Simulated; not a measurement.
The lanthanum ion La4+, 53 electrons, occupied as [Kr] 4d10 5s2 5p5. Method: scalar-relativistic Kohn-Sham, SCAN, spin-unpolarised, spherical densities, finite nucleus; meta-GGA in the generalised Kohn-Sham scheme; Fermi nuclear charge, rms radius 4.855 fm; computed with a radial shooting solver on a logarithmic mesh with Libxc functionals.

Local quantities along the radius. ELF = 1/(1 + alpha^2) is the electron localisation function; alpha = (tau - tau_W)/tau_unif compares the Pauli kinetic energy density with that of the uniform gas; 4 pi r^2 rho is in e/bohr. tau is taken from the large components.

r (bohr)    ELF    alpha  4 pi r^2 rho
0.001015  0.999  0.02383         2.656
0.001172  0.999  0.02391         3.390
0.001343  0.999  0.02413         4.257
0.001551  0.999  0.02452         5.402
0.001792  0.999  0.02512         6.829
0.002069  0.999  0.02596         8.597
0.00239   0.999  0.02708         10.77
0.00276   0.999  0.02855         13.41
0.003162  0.999  0.03034         16.40
0.003651  0.999  0.03276         20.15
0.004217  0.999  0.03589         24.55
0.00487   0.998  0.03996         29.60
0.005624  0.998  0.04532         35.29
0.006496  0.997  0.05246         41.52
0.007442  0.996  0.06151         47.75
0.008595  0.994  0.07465         54.45
0.009926  0.991  0.09323         60.90
0.01146   0.986   0.1202         66.63
0.01324   0.975   0.1602         71.15
0.01529   0.953   0.2212         74.00
0.01752   0.913   0.3092         74.89
0.02023   0.831   0.4517         73.91
0.02336   0.694   0.6646         71.41
0.02698   0.523   0.9554         68.32
0.03116   0.386    1.261         65.98
0.0357    0.326    1.439         65.81
0.04123   0.341    1.390         68.83
0.04761   0.432    1.147         75.33
0.05499   0.568   0.8716         84.13
0.06351   0.687   0.6757         92.65
0.07334   0.745   0.5854         97.70
0.08403   0.738   0.5957         97.09
0.09704   0.654   0.7267         90.64
0.1121    0.493    1.014         81.05
0.1294    0.357    1.342         73.28
0.1495    0.339    1.396         71.50
0.1726    0.453    1.098         76.08
0.1978    0.621   0.7817         82.29
0.2284    0.736   0.5983         83.96
0.2638    0.757   0.5663         75.78
0.3046    0.656   0.7241         59.26
0.3518    0.384    1.267         41.77
0.4031    0.202    1.990         31.46
0.4655    0.269    1.648         29.55
0.5376    0.559   0.8874         32.86
0.6209    0.749   0.5789         34.63
0.717     0.758   0.5644         31.05
0.8281    0.644   0.7435         23.49
0.9487    0.427    1.159         16.24
1.096     0.282    1.597         11.10
1.265     0.330    1.424         8.578
1.461     0.536   0.9298         7.250
1.688     0.757   0.5659         5.863
1.949     0.804   0.4934         4.074
2.233     0.753   0.5732         2.405
2.579     0.570   0.8692         1.100
2.978     0.285    1.583        0.3907
3.44      0.072    3.598        0.1045
3.972     0.010    9.949       0.02046
4.588     0.001    34.39      0.002826
5.256     0.000    140.2     0.0003035

On this mesh the ELF has minima near r = 0.036, 0.15, 0.40, 1.1 bohr, which separate the shells, and maxima near 0.073 (0.74), 0.26 (0.76), 0.72 (0.76), 1.9 (0.80).

Self-consistent cycle (total energy in hartree, residual of the potential): 1: -8482.422605, 1e+01; 2: -8488.701893, 6e+00; 3: -8491.190049, 9e-01; 4: -8491.246186, 4e-01; 5: -8491.290357, 4e-02; 6: -8491.291065, 2e-02; 7: -8491.291593, 5e-03; 8: -8491.291511, 2e-03; 9: -8491.291518, 5e-04; 10: -8491.291519, 2e-04; 11: -8491.291520, 5e-05; 12: -8491.291519, 2e-05; 13: -8491.291520, 1e-05; 14: -8491.291520, 4e-06.

Run time: the run behind this needed 0.13 s (wall time) on one thread (processor not recorded).
